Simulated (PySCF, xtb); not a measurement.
B(H)3(PH3) anion (BH6P), SMILES B.P (of its parts, which are bonded in the computed structure), charge -1, multiplicity 2.

Harmonic wavenumbers (cm⁻¹) from GFN2-xTB (xtb) at its own minimum, in rising order: 93, 505, 511, 568, 794, 804, 830, 1055, 1097, 1101, 1218, 1241, 1337, 1566, 2239, 2261, 2263, 2326.

What does B3LYP-D3(BJ)/def2-SVPD (PySCF) give at its own minimum? (The exact figures need the calculation; the answer reports its results.)

98, 484, 518, 548, 753, 800, 812, 887, 1061, 1066, 1142, 1144, 1188, 1647, 2327, 2356, 2376, 2395. Paired by order, the mean absolute difference is 62 cm⁻¹ and the zero-point energies are 31.2 and 30.9 kcal/mol.
